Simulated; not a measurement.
The input (input.yaml):

```yaml
crystal:
  periodic: [false, false, false]
  atoms:
    - { symbol: Sn, position_ang: [0.0, 0.0, 0.0] }
    - { symbol: H, position_ang: [0.0, 0.0, 2.09] }
    - { symbol: O, position_ang: [1.8483, 0.0, -0.6527] }
    - { symbol: H, position_ang: [2.1646, -0.9521, -0.7693] }
    - { symbol: H, position_ang: [-0.8195, 1.4198, -0.5794] }
    - { symbol: O, position_ang: [-0.9232, -1.5994, -0.6527] }
    - { symbol: H, position_ang: [-1.3778, -2.065, 0.1197] }
    - { symbol: O, position_ang: [1.1853, 1.7874, 0.7126] }
    - { symbol: H, position_ang: [1.9622, 1.4737, 1.2766] }
    - { symbol: H, position_ang: [0.588, 0.8867, 1.9402] }
basis:
  gaussian: { orbitals: def2-SVP }
hamiltonian:
  xc: { name: BHLYP }
  dispersion: d4
relax:
  f_tol: 0.15
  max_steps: 25
  restrain:
    - { distance: [0, 7], at: 1.96, k: 30.0 }
    - { distance: [9, 1], at: 0.66, k: 30.0 }
    - { distance: [0, 1], at: 2.94, k: 30.0 }
    - { distance: [9, 7], at: 2.21, k: 30.0 }
```

Run as:

```bash
$ dft run input.yaml --threads 2 --pin off --max-ram 3072MiB --backend cpu --events-out ev --progress --plain --runs-dir out
```

Hardware: 2 threads of Arm Neoverse V1, with other jobs on the host.

Q: Roughly how long does this run take, and how much memory?

A: 64 s, with a peak of 0.22 GiB, for 23 ionic steps.
